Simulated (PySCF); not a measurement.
Metal series [M(H2O)6]3+, each in one or more spin states. Isolated molecules, 0 K electronic values unless said otherwise. One relaxed conformer stands for each flexible species; it need not be the lowest. Multiplicities are imposed; where one is given, others were not computed.

All values below come from B3LYP-D3(BJ)/def2-TZVP // r2SCAN-D4/def2-SVP (PySCF 2.14.0). All candidates: charge +3, multiplicity 1. B3LYP has the VWN-RPA correlation part, as in Gaussian. 

The HOMO is -21.18 eV and the HOMO–LUMO gap is 5.50 eV. The LUMO is -15.68 eV.

Task: Identify which member has these values.
(A) [Rh(H2O)6]3+
(B) [Ir(H2O)6]3+
(C) [Sc(H2O)6]3+

Result: B, [Ir(H2O)6]3+. The others give [Sc(H2O)6]3+: -23.24 eV, 7.97 eV, -15.28 eV; [Rh(H2O)6]3+: -22.16 eV, 5.14 eV, -17.02 eV
